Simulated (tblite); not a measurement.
Compound: C7H13NSi.
Cartesian coordinates in Å at the GFN2-xTB level; atoms count from 1:
```
atom  x, y, z in Å
C1    -0.4024    2.6500    0.1275
C2    -0.6467    1.4775    0.6903
C3    -0.0771    0.1592    0.2952
N4    -0.9441   -0.8555    0.8516
C5    -2.0212   -1.4337    0.0931
C6    -0.8465   -2.2407    0.4952
C7     0.3303    0.0703   -1.2008
C8     1.8575    0.2405   -1.0787
Si9    1.7909    0.0047    0.8154
H10    0.2536    2.7671   -0.7187
H11   -0.8556    3.5538    0.4978
H12   -1.3032    1.4188    1.5487
H13   -2.1346   -1.1727   -0.9540
H14   -2.9565   -1.5465    0.6258
H15   -0.1478   -2.5603   -0.2716
H16   -0.9350   -2.9321    1.3235
H17    0.0872   -0.9056   -1.6195
H18   -0.1545    0.8263   -1.8185
H19    2.1821    1.2326   -1.3861
H20    2.4230   -0.4789   -1.6679
H21    2.1706   -1.3250    1.2897
H22    2.3196    1.0696    1.6603
```

Calculated harmonic vibrations of the isolated species, GFN2-xTB (tblite), most abundant isotopes, no scaling. The method is semi-empirical: single wavenumbers can be off by several per cent or more. Modes of hydrogen on silicon can be 10 to 20 % off. One conformer, not necessarily the lowest.

Harmonic wavenumbers (cm⁻¹): 66.4, 91.8, 118.0, 161.2, 196.7, 224.4, 311.5, 373.3, 422.2, 432.6, 446.8, 492.1, 495.2, 571.0, 615.2, 678.3, 709.4, 749.5, 765.9, 809.5, 848.3, 870.2, 925.6, 952.6, 965.6, 984.6, 1012.8, 1020.8, 1029.5, 1047.2, 1067.0, 1083.0, 1114.3, 1129.7, 1165.9, 1179.9, 1192.0, 1220.9, 1274.9, 1293.3, 1361.9, 1418.4, 1445.3, 1472.4, 1492.3, 1502.7, 1693.7, 2275.4, 2303.5, 2977.0, 2993.7, 3002.5, 3006.2, 3008.6, 3020.5, 3051.3, 3056.7, 3058.3, 3102.9, 3121.6.

A = 1828, B = 1283, C = 1006 MHz; mass 139.082 u (most abundant isotopes); point group C1, symmetry number 1.

Problem. What is the zero-point energy?

Solution. ½Σν̃ = 39237 cm⁻¹ = 469.38 kJ/mol.

Problem. Entropy at 298.15 K, 1 bar (ideal gas, RRHO, classical rotation)?

Solution. Translation 170.40, rotation 122.59, vibration 116.64: S = 409.6 J/(mol K).

Problem. And Cp and H(298.15 K) − H(0)?

Solution. Cp = 176.56 J/(mol K), of which vibrations give 143.30 (their classical limit is 60 R = 498.9); H(298.15 K) − H(0) = 29.57 kJ/mol without the zero-point energy, 19.65 from vibrations.

Problem. Blend soft modes into free rotors: weight 1/[1 + (100 cm⁻¹/ν̃)⁴] for the oscillator and the rest for a rotor with moment μB/(μ + B), μ = h/(8π²ν), B = 10⁻⁴⁴ kg m². What vibrational entropy results?

Solution. 110.86 J/(mol K) in place of 116.64, which changes −T·S at 298.15 K by +1.72 kJ/mol.

Problem. How do the functions run with temperature in this model?

Solution. 
```csv
T (K),S (J/(mol K)),Cp (J/(mol K)),H − H(0) (kJ/mol),G − H(0) (kJ/mol),ln q(vib)
50,242.0,51.0,1.97,-10.14,0.28
100,284.8,74.4,5.12,-23.36,1.23
373.15,453.6,216.4,44.33,-124.94,8.13
500,525.2,273.4,75.55,-187.07,11.69
750,651.9,350.5,154.32,-334.64,18.73
1000,760.0,399.9,248.54,-511.48,25.44
```

q(vib) and H(0) count from the zero-point level.

Hindered rotation and anharmonicity are outside this model. Other conformers, if any are populated, would add a mixing term that is left out. The structure is chiral; the term R ln 2 for an equal mix with its mirror image is left out.

Time: 1.9 s wall, 1.7 s CPU. Hardware: one thread, Arm Neoverse N1 (aarch64), no GPU, shared host with 64 logical CPUs at a one-minute load of 47. This covers the Hessian and the dipole derivatives.
